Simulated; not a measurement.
All-electron calculation, Dirac Kohn-Sham, BLYP, spin-unpolarised, spherical densities, finite nucleus; open shells are shared between the two j in proportion to 2j + 1; Fermi nuclear charge, rms radius of each element as measured or else 0.836 A^(1/3) + 0.57 fm. Program: a radial shooting solver on a logarithmic mesh with Libxc functionals. Each species is in its NIST ground configuration. Rank Nb+, V+, Ta+, Db+ by radius at which the density is 0.001 e/bohr^3 (bohr), largest first.

Answer. Db+ 4.53, Ta+ 4.40, Nb+ 4.11, V+ 3.70.

Run times: 8 timed runs behind this needed 0.08 to 0.19 s of wall time each (median 0.13 s), on one thread (processor not recorded).
